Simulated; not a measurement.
`B[CH]([GeH3])Br` + `[GeH3][SeH]` → `[GeH3][Se][GeH3]` + `BCBr`  (ligand exchange at a Ge–C bond)

Calculated with an electronic-structure code (gas phase, PBE0-D4/def2-TZVP geometries, no zero-point term in ΔE). CBS: MP2 limit from def2 TZ/QZ plus the TZ coupled-cluster correction, frozen cores. Functionals use def2-TZVPP. For Br, Ge, Se outer-core shells are correlated without core-valence functions, which leaves a few kJ/mol of doubt a bond. Scalar relativity is left out up to krypton. Close contacts that the SMILES don't draw, and that count in the energies: Br···B 2.32 Å in `BCBr`.

`B[CH]([GeH3])Br`:

Z-matrix (Å, degrees):
```
C
Ge 1 2.010
Br 1 1.945 2 106.9
B 1 1.522 2 101.9 3 123.8
H 1 1.090 2 104.3 3 -113.8
H 2 1.532 1 105.5 3 51.8
H 2 1.537 1 109.6 3 171.2
H 2 1.533 1 109.3 3 -67.4
H 4 1.193 1 121.9 2 -95.2
H 4 1.199 1 117.5 2 78.9
```

`[GeH3][SeH]`:

Cartesian coordinates in Å:
```
Ge 0.177 0.380 0.429
Se -0.521 -1.664 -0.514
H -0.909 1.451 0.252
H 0.393 0.075 1.916
H 1.487 0.849 -0.221
H -0.626 -1.093 -1.863
```

`[GeH3][Se][GeH3]`:

Z-matrix (Å, degrees):
```
Ge
Se 1 2.354
H 1 1.534 2 106.0
H 1 1.537 2 110.0 3 119.6
H 1 1.537 2 110.0 3 -119.6
Ge 2 2.354 1 95.5 3 179.4
H 6 1.537 2 110.0 1 60.5
H 6 1.537 2 110.0 1 -60.2
H 6 1.534 2 106.0 1 -179.9
```

`BCBr`:

Z-matrix (Å, degrees):
```
B
Br 1 2.319
C 1 1.554 2 57.8
H 1 1.193 2 106.4 3 114.6
H 1 1.193 2 106.4 3 -114.6
H 3 1.085 1 120.9 2 103.6
H 3 1.086 1 120.9 2 -103.6
```

Q: Is it downhill or uphill in electronic energy at CCSD(T)/CBS, and by how much? (Best estimate.)

A: Computed: Downhill: ΔE = -76.8 kJ/mol.

Q: What do these levels give: r2SCAN-D4, r2SCAN0-D4, BHLYP-D4, CAM-B3LYP-D4, CAM-B3LYP, HF/def2-QZVPP? (Estimate.)

A: The calculation gave: r2SCAN-D4 -81.4, r2SCAN0-D4 -83.4, BHLYP-D4 -79.2, CAM-B3LYP-D4 -72.9, CAM-B3LYP -73.1, HF/def2-QZVPP -76.6 kJ/mol.

Largest T1 diagnostic among the species: 0.011.

At CCSD(T), def2-SVP lies +5.3 kJ/mol from the extrapolated value and def2-TZVPP +1.1 kJ/mol. Leaving LDA and LC-ωPBE aside and taking each functional with its dispersion term where it has one, the values, not all of them listed here, spread over 11.2 kJ/mol, from HSE06-D4 to CAM-B3LYP-D4. LDA lies +4.1 kJ/mol from PBE without D4.

Wall-clock times of runs on species here (6 to 10 atoms): LC-wPBE/def2-TZVPP single point (3 runs), 1 to 3.2 s each; PBE0-D4/def2-TZVPP single point (4 runs), 1 to 3.9 s each; B3LYP-D4/def2-TZVPP single point (4 runs), 1.4 to 6 s each; CCSD(T)/def2-SVP single point (4 runs), 1.1 to 12 s each; MP2/def2-QZVPP single point (4 runs), 6.5 to 29 s each; CCSD(T)/def2-TZVPP single point (4 runs), 14 s to 4.2 min each. They ran on 2 to 4 threads of various AMD EPYC and Arm Neoverse processors. The hosts were shared with other jobs. The program was a development build.
